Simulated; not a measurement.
Which method gave which barrier?

Saddle point of C2H8MgO, closed shell (CH₄Mg ([CH3][MgH]) + CH₄O ([CH3][OH]) → C₂H₆MgO ([CH3][O][Mg][CH3]) + H₂; bonds formed: H2–H4; dative contacts that become bonds: Mg1–O5; bonds broken: Mg1–H2, H4–O5), PBE0-D4/def2-TZVP structure:

```xyz
12
angstrom
Mg -0.0190 -0.8933 0.2484
H -0.9249 -1.3306 -1.3739
C 0.7476 -1.6891 2.0076
H -0.7513 -0.2718 -1.3916
O -0.2948 0.6818 -0.8306
C -0.3542 1.9884 -1.3305
H 0.3760 -2.7023 2.1907
H 0.4805 -1.0855 2.8812
H 1.8411 -1.7490 1.9854
H -1.3919 2.3109 -1.4673
H 0.1649 2.0654 -2.2917
H 0.1262 2.6750 -0.6277
```

Program: an electronic-structure code. Basis: def2-TZVPP, with def2-QZVPP for the basis limit. Cores are frozen in the correlated methods. The outer core shell of Li, Na, Mg and K is correlated. The def2 sets are not built for correlating such inner shells, so the correlated values are less sure here. B3LYP uses VWN-RPA correlation. Extrapolation: Hartree–Fock as exp(−7.88 √X), correlation as X^−2.97. Four methods, as single points on the PBE0-D4 structures, gave these electronic barriers from the start structure: 23.7, 33.8, 50.3, 83.5 kJ/mol.

Question: The methods were, in alphabetical order, B3LYP-D4, BHLYP-D4, BLYP-D4, HF. Which gave which? (A judgement: the text doesn't fix the answer.)

Answer: Computed: BLYP-D4 23.7; B3LYP-D4 33.8; BHLYP-D4 50.3; HF 83.5 kJ/mol. For comparison, CCSD(T) at an estimated basis limit (MP2 extrapolated from triple and quadruple zeta, plus CCSD(T) − MP2 in triple zeta) gives 37.8 kJ/mol.

No T1 diagnostic of these runs exceeds 0.012.

Labels in which every atom is bracketed show which atoms are joined, not bond orders.

For scale, one of the runs: CCSD(T)/def2-TZVPP, 237 basis functions, launched by `dft run in.yaml --threads 4 --pin off --events-out ev --progress --plain --max-ram 9574MiB`. Hardware: 4 CPU threads of an Arm Neoverse V2, shared host. Wall time 2 min; peak host memory 4.9 GiB.
